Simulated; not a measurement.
Valence configurations of Np IV (all share [Rn]). Method: Dirac Kohn-Sham, PBEsol, spin-unpolarised, spherical densities, point nucleus; open shells fill j = l - 1/2 first; computed with a radial shooting solver on a logarithmic mesh with Libxc functionals. Energies are relative to 5f4; eigenvalues in eV.

| valence | E (eV) | e(5f5/2) | e(6d3/2) | e(7p1/2) | e(7s1/2) |
|---|---|---|---|---|---|
| 5f4 | 0.000 | -27.220 | - | - | - |
| 5f3.5 6d0.5 | 2.419 | -29.014 | -23.638 | - | - |
| 5f3 6d1 | 5.386 | -30.866 | -24.365 | - | - |
| 5f3.5 7p0.5 | 5.425 | -30.419 | - | -18.507 | - |
| 5f3 7s1 | 6.992 | -32.884 | - | - | -24.023 |
| 5f3 7s0.5 7p0.5 | 9.462 | -33.303 | - | -19.335 | -24.273 |
| 5f3 7p1 | 11.929 | -33.721 | - | -19.590 | - |
| 5f2 6d2 | 13.076 | -34.716 | -25.804 | - | - |
| 5f2 7s2 | 17.893 | -38.942 | - | - | -25.912 |
| 5f2 7p2 | 28.472 | -40.563 | - | -21.507 | - |

NIST lists [Rn] 5f4 as the ground configuration; this level of theory agrees among the configurations tried. The energies are those of spherical spin-averaged densities, not of single terms.

Timing: 10 timed runs behind this needed 0.21 to 0.23 s of wall time each (median 0.22 s), on one thread (processor not recorded).
